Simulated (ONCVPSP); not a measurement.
# ruthenium: ONCV pseudisation with PBE, scalar-relativistic reference atom.

| Item | Value |
| --- | --- |
| Element | Ru |
| Generator | ONCVPSP 4.0.1 |
| Type | optimised norm-conserving Vanderbilt (ONCV) |
| Functional | PBE |
| Relativity | scalar-relativistic |
| Frozen core | [Ar] 3d10 4s2 |
| Valence charge | 14 |
| Reference configuration | 4p6 4d6 (charge +2) |
| Partial waves | s scattering state at 0.19 Ha: rc 1.55 bohr, ncon 3, nbas 8, qcut 4.5 1/bohr, 1 projector; 4p: rc 1.20 bohr, ncon 3, nbas 8, qcut 7.9 1/bohr, 1 projector; 4d: rc 1.20 bohr, ncon 3, nbas 6, qcut 7.6 1/bohr, local |
| Local potential | the d channel |
| Core correction | none |

All-electron outer shells of the reference configuration (PBE, scalar-relativistic, ld1.x):

```tsv
shell	level (eV)	outermost node (bohr)	outermost maximum (bohr)
4p	-66.41	0.49	0.98
4d	-24.14	0.48	1.20
```

Problem. Is a potential produced?

Solution. No. ONCVPSP 4.0.1 stopped with "ERROR pspot: first pseudo wave function has node, program will stop": the optimised pseudo-wave of the first projector has a node, so the radial equation cannot be inverted for a potential. It happened in the s channel.

Timing: the ONCVPSP run behind this lasted 0.3 s of wall time on one thread (processor not recorded).
